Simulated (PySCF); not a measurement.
PySCF job for octafluoropropane (C3F8), SMILES FC(F)(F)C(F)(F)C(F)(F)F, ωB97X/def2-SVP. The structure is a stationary point at PBE-D3(BJ)/def2-SVP.

```python
import numpy as np
from pyscf import gto, scf, dft, lo
from pyscf.data import radii
from pyscf.prop.polarizability import rks as pol

mol = gto.M(
    atom='''
    F     1.38630218    1.10067148    1.00024380
    C     1.31691457   -0.00000485    0.23533165
    F     1.37094847   -1.08491327    1.02414034
    F     2.36455679   -0.01643900   -0.60128164
    C     0.00000000    0.00000001   -0.59754078
    F    -0.00033681   -1.10482579   -1.38081000
    F     0.00033682    1.10482579   -1.38080999
    C    -1.31691458    0.00000485    0.23533165
    F    -1.37094848    1.08491326    1.02414034
    F    -2.36455679    0.01643900   -0.60128164
    F    -1.38630218   -1.10067148    1.00024378
    ''',
    basis='def2-SVP',
    charge=0,
    spin=0,
    symmetry=True,
    max_memory=1600,
    verbose=4,
)
mf = dft.RKS(mol, xc='wb97x').density_fit(auxbasis='def2-universal-jkfit')
mf.grids.level = 3
mf.conv_tol = 1e-10
mf.max_cycle = 100
mf.kernel()
mf.analyze()

# [left out here: the lines that compute and print the populations, bond orders and multipoles]
```

Log of the run:

```
PySCF version 2.14.0

[INPUT] verbose = 4
[INPUT] num. atoms = 11
[INPUT] num. electrons = 90
[INPUT] charge = 0
[INPUT] spin (= nelec alpha-beta = 2S) = 0
[INPUT] symmetry True subgroup None
[INPUT] Mole.unit = angstrom
[INPUT] Symbol           X                Y                Z      unit          X                Y                Z       unit  Magmom
[INPUT]  1 F      1.386302180000   1.100671480000   1.000243800000 AA    2.619731446087   2.079967650320   1.890186839794 Bohr   0.0
[INPUT]  2 C      1.316914570000  -0.000004850000   0.235331650000 AA    2.488607866749  -0.000009165172   0.444712366942 Bohr   0.0
[INPUT]  3 F      1.370948470000  -1.084913270000   1.024140340000 AA    2.590717139192  -2.050188949206   1.935344755719 Bohr   0.0
[INPUT]  4 F      2.364556790000  -0.016439000000  -0.601281640000 AA    4.468364739081  -0.031065207762  -1.136257623329 Bohr   0.0
[INPUT]  5 C      0.000000000000   0.000000010000  -0.597540780000 AA    0.000000000000   0.000000018897  -1.129188422459 Bohr   0.0
[INPUT]  6 F     -0.000336810000  -1.104825790000  -1.380810000000 AA   -0.000636478656  -2.087818158456  -2.609352730061 Bohr   0.0
[INPUT]  7 F      0.000336820000   1.104825790000  -1.380809990000 AA    0.000636497553   2.087818158456  -2.609352711163 Bohr   0.0
[INPUT]  8 C     -1.316914580000   0.000004850000   0.235331650000 AA   -2.488607885647   0.000009165172   0.444712366942 Bohr   0.0
[INPUT]  9 F     -1.370948480000   1.084913260000   1.024140340000 AA   -2.590717158089   2.050188930309   1.935344755719 Bohr   0.0
[INPUT] 10 F     -2.364556790000   0.016439000000  -0.601281640000 AA   -4.468364739081   0.031065207762  -1.136257623329 Bohr   0.0
[INPUT] 11 F     -1.386302180000  -1.100671480000   1.000243780000 AA   -2.619731446087  -2.079967650320   1.890186802000 Bohr   0.0

nuclear repulsion = 791.185223295845
point group symmetry = C2
symmetry origin: [-1.25981728e-09 -6.29908688e-10  6.29908668e-10]
[...]
MO #78 (B #38), energy= 1.31276997307524 occ= 0
MO #79 (A #41), energy= 1.35500985446287 occ= 0
MO #80 (B #39), energy= 1.373319321503 occ= 0
MO #81 (A #42), energy= 1.38674913453027 occ= 0
MO #82 (B #40), energy= 1.40225663652557 occ= 0
MO #83 (B #41), energy= 1.43316250010971 occ= 0
MO #84 (A #43), energy= 1.45547862100426 occ= 0
MO #85 (A #44), energy= 1.46211257153057 occ= 0
MO #86 (B #42), energy= 1.47077228854738 occ= 0
MO #87 (B #43), energy= 1.48602747911057 occ= 0
MO #88 (A #45), energy= 1.49186390109485 occ= 0
MO #89 (B #44), energy= 1.4922646890793 occ= 0
MO #90 (A #46), energy= 1.543879777613 occ= 0
MO #91 (B #45), energy= 1.56132653108597 occ= 0
MO #92 (A #47), energy= 1.60152067771868 occ= 0
MO #93 (A #48), energy= 1.61741106027339 occ= 0
MO #94 (B #46), energy= 1.66947156237212 occ= 0
MO #95 (B #47), energy= 1.68713371594056 occ= 0
MO #96 (A #49), energy= 1.77409379339048 occ= 0
MO #97 (B #48), energy= 1.80651919700053 occ= 0
MO #98 (A #50), energy= 1.81962300129807 occ= 0
MO #99 (A #51), energy= 1.86401504684984 occ= 0
MO #100 (B #49), energy= 1.88355956559711 occ= 0
MO #101 (A #52), energy= 1.90911892480119 occ= 0
MO #102 (A #53), energy= 1.95990010920738 occ= 0
MO #103 (A #54), energy= 1.97457386167962 occ= 0
MO #104 (B #50), energy= 1.9912665090973 occ= 0
MO #105 (B #51), energy= 2.03006649783135 occ= 0
MO #106 (B #52), energy= 2.09337268115229 occ= 0
MO #107 (B #53), energy= 2.1138498113067 occ= 0
MO #108 (A #55), energy= 2.1592879168584 occ= 0
MO #109 (B #54), energy= 2.16617533514277 occ= 0
MO #110 (A #56), energy= 2.1791632473179 occ= 0
MO #111 (A #57), energy= 2.22169552407334 occ= 0
MO #112 (B #55), energy= 2.27000451234724 occ= 0
MO #113 (A #58), energy= 2.4276571446374 occ= 0
MO #114 (B #56), energy= 2.49221383566098 occ= 0
MO #115 (B #57), energy= 3.07264210353514 occ= 0
MO #116 (A #59), energy= 3.07443838191816 occ= 0
MO #117 (A #60), energy= 3.10457368180236 occ= 0
MO #118 (B #58), energy= 3.10914076757518 occ= 0
MO #119 (A #61), energy= 3.11290036104874 occ= 0
MO #120 (B #59), energy= 3.11471704091065 occ= 0
MO #121 (B #60), energy= 3.11651432825436 occ= 0
MO #122 (B #61), energy= 3.11912623276644 occ= 0
MO #123 (A #62), energy= 3.11926773719918 occ= 0
MO #124 (A #63), energy= 3.11983500366397 occ= 0
MO #125 (B #62), energy= 3.12508208866108 occ= 0
MO #126 (A #64), energy= 3.1260969619378 occ= 0
MO #127 (A #65), energy= 3.12778666546964 occ= 0
MO #128 (B #63), energy= 3.13225215788681 occ= 0
MO #129 (B #64), energy= 3.14120862211865 occ= 0
MO #130 (A #66), energy= 3.15600186379757 occ= 0
MO #131 (B #65), energy= 3.20399836112944 occ= 0
MO #132 (B #66), energy= 3.21604382103248 occ= 0
MO #133 (A #67), energy= 3.23762797397119 occ= 0
MO #134 (A #68), energy= 3.2572440335867 occ= 0
MO #135 (A #69), energy= 3.26253853412634 occ= 0
MO #136 (B #67), energy= 3.26505710091618 occ= 0
MO #137 (B #68), energy= 3.27398457863868 occ= 0
MO #138 (A #70), energy= 3.39117278153556 occ= 0
MO #139 (B #69), energy= 3.42335704338858 occ= 0
MO #140 (A #71), energy= 3.46870179559097 occ= 0
MO #141 (B #70), energy= 3.51004210318554 occ= 0
MO #142 (A #72), energy= 3.53774049224122 occ= 0
MO #143 (B #71), energy= 3.61324017567675 occ= 0
MO #144 (B #72), energy= 3.64759729906071 occ= 0
MO #145 (A #73), energy= 3.6566484220035 occ= 0
MO #146 (A #74), energy= 3.65916801254717 occ= 0
MO #147 (A #75), energy= 3.73935042592 occ= 0
MO #148 (B #73), energy= 3.75979232395033 occ= 0
MO #149 (A #76), energy= 3.81578537205066 occ= 0
MO #150 (B #74), energy= 3.89934890519567 occ= 0
MO #151 (B #75), energy= 3.919769572124 occ= 0
MO #152 (A #77), energy= 3.94106020265836 occ= 0
MO #153 (A #78), energy= 3.94180593831357 occ= 0
MO #154 (B #76), energy= 3.962071646541 occ= 0
 ** Mulliken pop on meta-lowdin orthogonal AOs  **
 ** Mulliken pop  **
pop of  0 F 1s            1.99996
pop of  0 F 2s            1.82574
pop of  0 F 3s            0.00466
pop of  0 F 2px           1.93583
pop of  0 F 2py           1.66728
pop of  0 F 2pz           1.79999
pop of  0 F 3px           0.00223
pop of  0 F 3py           0.00166
pop of  0 F 3pz           0.00180
pop of  0 F 3dxy          0.00079
pop of  0 F 3dyz          0.00239
pop of  0 F 3dz^2         0.00080
pop of  0 F 3dxz          0.00040
pop of  0 F 3dx2-y2       0.00138
pop of  1 C 1s            1.99989
pop of  1 C 2s            0.87485
pop of  1 C 3s            0.01748
pop of  1 C 2px           0.86186
pop of  1 C 2py           0.67540
pop of  1 C 2pz           0.73621
pop of  1 C 3px           0.01871
pop of  1 C 3py           0.02336
pop of  1 C 3pz           0.02321
pop of  1 C 3dxy          0.00432
pop of  1 C 3dyz          0.00707
pop of  1 C 3dz^2         0.00460
pop of  1 C 3dxz          0.00617
pop of  1 C 3dx2-y2       0.00682
pop of  2 F 1s            1.99996
pop of  2 F 2s            1.82589
pop of  2 F 3s            0.00465
pop of  2 F 2px           1.93649
pop of  2 F 2py           1.67488
pop of  2 F 2pz           1.79201
pop of  2 F 3px           0.00223
pop of  2 F 3py           0.00166
pop of  2 F 3pz           0.00179
pop of  2 F 3dxy          0.00076
pop of  2 F 3dyz          0.00243
pop of  2 F 3dz^2         0.00083
pop of  2 F 3dxz          0.00041
pop of  2 F 3dx2-y2       0.00132
pop of  3 F 1s            1.99995
pop of  3 F 2s            1.82491
pop of  3 F 3s            0.00472
pop of  3 F 2px           1.68737
pop of  3 F 2py           1.92750
pop of  3 F 2pz           1.78562
pop of  3 F 3px           0.00212
pop of  3 F 3py           0.00163
pop of  3 F 3pz           0.00220
pop of  3 F 3dxy          0.00077
pop of  3 F 3dyz          0.00045
pop of  3 F 3dz^2         0.00083
pop of  3 F 3dxz          0.00245
pop of  3 F 3dx2-y2       0.00129
pop of  4 C 1s            1.99988
pop of  4 C 2s            0.93506
pop of  4 C 3s            0.01145
pop of  4 C 2px           1.03185
pop of  4 C 2py           0.64495
pop of  4 C 2pz           0.81466
pop of  4 C 3px           0.01261
pop of  4 C 3py           0.01801
pop of  4 C 3pz           0.01546
pop of  4 C 3dxy          0.00335
pop of  4 C 3dyz          0.00562
pop of  4 C 3dz^2         0.00281
pop of  4 C 3dxz          0.00472
pop of  4 C 3dx2-y2       0.00494
pop of  5 F 1s            1.99995
pop of  5 F 2s            1.82998
pop of  5 F 3s            0.00435
pop of  5 F 2px           1.95313
pop of  5 F 2py           1.66508
pop of  5 F 2pz           1.79127
pop of  5 F 3px           0.00295
pop of  5 F 3py           0.00154
pop of  5 F 3pz           0.00184
pop of  5 F 3dxy          0.00068
pop of  5 F 3dyz          0.00218
pop of  5 F 3dz^2         0.00078
pop of  5 F 3dxz          0.00041
pop of  5 F 3dx2-y2       0.00119
pop of  6 F 1s            1.99995
pop of  6 F 2s            1.82998
pop of  6 F 3s            0.00435
pop of  6 F 2px           1.95313
pop of  6 F 2py           1.66508
pop of  6 F 2pz           1.79127
pop of  6 F 3px           0.00295
pop of  6 F 3py           0.00154
pop of  6 F 3pz           0.00184
pop of  6 F 3dxy          0.00068
pop of  6 F 3dyz          0.00218
pop of  6 F 3dz^2         0.00078
pop of  6 F 3dxz          0.00041
pop of  6 F 3dx2-y2       0.00119
pop of  7 C 1s            1.99989
pop of  7 C 2s            0.87485
pop of  7 C 3s            0.01748
pop of  7 C 2px           0.86186
pop of  7 C 2py           0.67540
pop of  7 C 2pz           0.73621
pop of  7 C 3px           0.01871
pop of  7 C 3py           0.02336
pop of  7 C 3pz           0.02321
pop of  7 C 3dxy          0.00432
pop of  7 C 3dyz          0.00707
pop of  7 C 3dz^2         0.00460
pop of  7 C 3dxz          0.00617
pop of  7 C 3dx2-y2       0.00682
pop of  8 F 1s            1.99996
pop of  8 F 2s            1.82589
pop of  8 F 3s            0.00465
pop of  8 F 2px           1.93649
pop of  8 F 2py           1.67488
pop of  8 F 2pz           1.79201
pop of  8 F 3px           0.00223
pop of  8 F 3py           0.00166
pop of  8 F 3pz           0.00179
pop of  8 F 3dxy          0.00076
pop of  8 F 3dyz          0.00243
pop of  8 F 3dz^2         0.00083
pop of  8 F 3dxz          0.00041
pop of  8 F 3dx2-y2       0.00132
pop of  9 F 1s            1.99995
pop of  9 F 2s            1.82491
pop of  9 F 3s            0.00472
pop of  9 F 2px           1.68737
pop of  9 F 2py           1.92750
pop of  9 F 2pz           1.78562
pop of  9 F 3px           0.00212
pop of  9 F 3py           0.00163
pop of  9 F 3pz           0.00220
pop of  9 F 3dxy          0.00077
pop of  9 F 3dyz          0.00045
pop of  9 F 3dz^2         0.00083
pop of  9 F 3dxz          0.00245
pop of  9 F 3dx2-y2       0.00129
pop of  10 F 1s           1.99996
pop of  10 F 2s           1.82574
pop of  10 F 3s           0.00466
pop of  10 F 2px          1.93583
pop of  10 F 2py          1.66728
pop of  10 F 2pz          1.79999
pop of  10 F 3px          0.00223
pop of  10 F 3py          0.00166
pop of  10 F 3pz          0.00180
pop of  10 F 3dxy         0.00079
pop of  10 F 3dyz         0.00239
pop of  10 F 3dz^2        0.00080
pop of  10 F 3dxz         0.00040
pop of  10 F 3dx2-y2      0.00138
 [note: PySCF takes these on meta-Lowdin orbitals]
 ** Mulliken atomic charges  **
charge of    0F =     -0.24492
charge of    1C =      0.74006
charge of    2F =     -0.24531
charge of    3F =     -0.24181
charge of    4C =      0.49463
charge of    5F =     -0.25534
charge of    6F =     -0.25534
charge of    7C =      0.74006
charge of    8F =     -0.24531
charge of    9F =     -0.24181
charge of   10F =     -0.24492
Dipole moment(X, Y, Z, Debye):  0.00000, -0.00000,  0.09182
Mulliken charges [-0.1523  0.5136 -0.1528 -0.1492  0.2342 -0.1764 -0.1764  0.5136 -0.1528
 -0.1492 -0.1523] spin [0. 0. 0. 0. 0. 0. 0. 0. 0. 0. 0.]
lowdin charges [-0.0437  0.1446 -0.0441 -0.0392  0.0664 -0.0508 -0.0508  0.1446 -0.0441
 -0.0392 -0.0437] spin [0. 0. 0. 0. 0. 0. 0. 0. 0. 0. 0.]
meta_lowdin charges [-0.2449  0.7401 -0.2453 -0.2418  0.4946 -0.2553 -0.2553  0.7401 -0.2453
 -0.2418 -0.2449] spin [0. 0. 0. 0. 0. 0. 0. 0. 0. 0. 0.]
IAO charges [-0.2605  0.7926 -0.261  -0.2559  0.4962 -0.2633 -0.2633  0.7926 -0.261
 -0.2559 -0.2605] spin [0. 0. 0. 0. 0. 0. 0. 0. 0. 0. 0.]
bond order F1-C2: Mayer 1.151, Wiberg (Lowdin) 1.333
bond order C2-F3: Mayer 1.150, Wiberg (Lowdin) 1.332
bond order C2-F4: Mayer 1.162, Wiberg (Lowdin) 1.337
bond order C2-C5: Mayer 0.891, Wiberg (Lowdin) 0.954
bond order C5-F6: Mayer 1.090, Wiberg (Lowdin) 1.286
bond order C5-F7: Mayer 1.090, Wiberg (Lowdin) 1.286
bond order C5-C8: Mayer 0.891, Wiberg (Lowdin) 0.954
bond order C8-F9: Mayer 1.150, Wiberg (Lowdin) 1.332
bond order C8-F10: Mayer 1.162, Wiberg (Lowdin) 1.337
bond order C8-F11: Mayer 1.151, Wiberg (Lowdin) 1.333
dipole / D [ 0.     -0.      0.0918] traceless quadrupole (Buckingham) / D A [[ 0.4082 -0.0007  0.    ]
 [-0.0007 -0.1815  0.    ]
 [ 0.      0.     -0.2267]]
ESP charges [-0.1443  0.4815 -0.1448 -0.1263  0.0519 -0.0921 -0.0921  0.4815 -0.1448
 -0.1263 -0.1443]
Isotropic polarizability 32.5649620117
Polarizability anisotropy 1.32405875826
```

Self-consistency was reached.

Cost: around 60 core-seconds (rough).
